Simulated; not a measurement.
Isoelectronic series with 33 electrons, each ion in its NIST ground configuration. Calculated with a radial shooting solver on a logarithmic mesh with Libxc functionals: Dirac Kohn-Sham, BLYP, spin-unpolarised, spherical densities, finite nucleus; open shells fill j = l - 1/2 first; Fermi nuclear charge, rms radius of each element as measured or else 0.836 A^(1/3) + 0.57 fm. Total energies (hartree) and orbital eigenvalues (eV) (* marks an orbital that is empty in some or all of the ions):

ion,configuration,E (hartree),4d3/2*,4p3/2,4p1/2
Ra55+,[Ar] 3d10 4s2 4p3,-22668.9283,-3132.815,-3336.847,-3586.041
Np60+,[Ar] 3d10 4s2 4p3,-25874.3974,-3691.697,-3914.281,-4250.766
Cf65+,[Ar] 3d10 4s2 4p3,-29380.5758,-4298.231,-4539.757,-4988.886
Lr70+,[Ar] 3d10 4s2 4p3,-33221.4622,-4953.175,-5214.060,-5808.221
Hs75+,[Ar] 3d10 4s2 4p3,-37442.2196,-5657.324,-5938.012,-6719.039

Cost: 5 timed runs behind this needed 0.09 s of wall time each, on one thread (processor not recorded).
